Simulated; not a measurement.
Calculated with an electronic-structure code (gas phase, PBE0-D4/def2-TZVP geometries, no zero-point term in ΔE). CCSD(T)/CBS adds triple-zeta CCSD(T) − MP2 to the extrapolated MP2 energy (def2 sets, frozen cores). This one scheme is used for every species. Functionals use def2-TZVPP. B3LYP here is the variant with VWN-RPA as its local correlation; programs differ in this. One conformer a species, not always the lowest.

Reaction (redistribution): `BBC` + `BS[SiH2]C` → `BS[SiH2]BC` + `BC`

`BBC`:

Z-matrix (Å, degrees):
```
C
B 1 1.564
H 1 1.091 2 116.3
H 1 1.100 2 106.4 3 120.0
H 1 1.095 2 111.4 3 -126.3
B 2 1.639 1 128.0 3 -9.5
H 2 1.210 1 116.2 3 172.3
H 6 1.201 2 122.0 1 93.1
H 6 1.201 2 122.4 1 -89.2
```

`BS[SiH2]C`:

```xyz
11

B     1.572   -0.252   -2.067
S     0.575    0.915   -1.179
Si   -0.185   -0.358    0.395
C    -1.279    0.673    1.495
H     1.659   -1.390   -1.714
H     2.151    0.150   -3.029
H    -0.943   -1.475   -0.225
H     0.967   -0.916    1.149
H    -1.684    0.063    2.307
H    -0.718    1.499    1.937
H    -2.116    1.090    0.931
```

`BS[SiH2]BC`:

Z-matrix (Å, degrees):
```
Si
S 1 2.180
B 1 2.008 2 100.3
H 1 1.487 2 105.5 3 120.2
H 1 1.487 2 108.4 3 -123.4
B 2 1.772 1 101.0 3 73.7
C 3 1.549 1 124.1 2 -98.7
H 3 1.200 1 116.4 2 79.1
H 6 1.193 2 116.7 1 -179.2
H 6 1.194 2 121.7 1 1.2
H 7 1.091 3 116.3 1 15.9
H 7 1.092 3 114.5 1 146.4
H 7 1.105 3 102.9 1 -99.8
```

`BC`:

Z-matrix (Å, degrees):
```
C
B 1 1.548
H 1 1.091 2 115.2
H 1 1.105 2 103.3 3 -114.8
H 1 1.091 2 115.2 3 130.4
H 2 1.199 1 120.9 3 -157.0
H 2 1.199 1 120.9 3 26.7
```

(1) Is it downhill or uphill in electronic energy at CCSD(T)/CBS, and by how much? (Estimate.)

(2) What do these levels give: PBE-D4, r2SCAN-D4, PBE0-D4, B3LYP-D4, ωB97X-V, B2PLYP, r2SCAN, PBE0, SCS-MP2/def2-TZVPP, CCSD(T)/def2-TZVPP, SCS-MP2/def2-QZVPP, HF/CBS(def2)? (Best estimate.)

Largest T1 diagnostic among the species: 0.014.

## Answers

(1) The program gave: Uphill: ΔE = +1.5 kcal/mol.

(2) Computed: PBE-D4 1.1, r2SCAN-D4 2.2, PBE0-D4 1.3, B3LYP-D4 1.7, ωB97X-V 2.2, B2PLYP 2.1, r2SCAN 2.5, PBE0 1.9, SCS-MP2/def2-TZVPP 1.6, CCSD(T)/def2-TZVPP 1.2, SCS-MP2/def2-QZVPP 1.8, HF/CBS(def2) 3.3 kcal/mol.

The D4 term adds −0.9 kcal/mol with B3LYP and −0.6 kcal/mol with PBE0; it sums over pairs of atoms, weighted by their polarisabilities, and B3LYP, whose exchange is more repulsive, gets the larger term. In def2-TZVPP, CCSD(T) changes the Hartree–Fock value by −1.9 kcal/mol (the triples alone add −0.5 kcal/mol) and MP2 changes it by −1.8 kcal/mol.

Wall times of runs on species here (7 to 13 atoms): PBE-D4/def2-TZVPP single point (4 runs), 1.5 to 5.5 s each on 2 to 4 threads; r2SCAN-D4/def2-TZVPP single point (4 runs), 1.9 to 10 s each on 2 to 4 threads; CCSD(T)/def2-QZVPP single point, 6.5 s on one NVIDIA H100 GPU, with 2 threads; wB97X-V/def2-TZVPP single point (4 runs), 3.7 to 17 s each on 2 to 4 threads; MP2/def2-QZVPP single point (3 runs), 12 to 50 s each on 2 to 4 threads; CCSD(T)/def2-TZVPP single point (4 runs), 7 s to 5.5 min each on 2 to 4 threads. They ran on various Arm Neoverse and Intel Xeon processors (where recorded). Some hosts and some GPUs were shared, so the times are rough. The program was a development build.
